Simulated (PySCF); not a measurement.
## Radial density of Cm(59+) (curium, charge +59)

UHF, [Kr] 4d1, 2D determinant. Calculation: PySCF 2.14, in an even-tempered Gaussian basis (18 s from 8.9 bohr⁻², ratio 2.5; 14 p from 12 bohr⁻², ratio 2.5; 8 d from 12 bohr⁻², ratio 2.5; 4 f from 47 bohr⁻², ratio 2.7; 3 g from 70 bohr⁻², ratio 2.7); scalar relativity by spin-free X2C-1e.

| r (bohr) | 4πr²ρ (e/bohr) | 4πr²(ρα − ρβ) |
| --- | --- | --- |
| 0.0114 | 133.4 | 0.0024 |
| 0.0192 | 128.1 | 0.0302 |
| 0.0323 | 181.9 | 0.2548 |
| 0.0543 | 159.5 | 1.2283 |
| 0.0913 | 156.9 | 1.8814 |
| 0.154 | 119.0 | -0.0104 |
| 0.258 | 52.29 | 4.5033 |
| 0.435 | 11.16 | 1.2292 |
| 0.731 | 0.02717 | 0.0049 |

Densities and radii are taken from the X2C orbitals without a picture-change correction, which distorts them close to the nucleus.

Spin-orbit coupling, absent here, splits the open shell strongly.

Q: Where is the radial spin density 4πr²(ρα − ρβ) most negative, and why is it negative at all?

A: Around r = 0.154 bohr, down to -0.0104 e/bohr: exchange with the open shell polarises the paired shells in an unrestricted calculation.
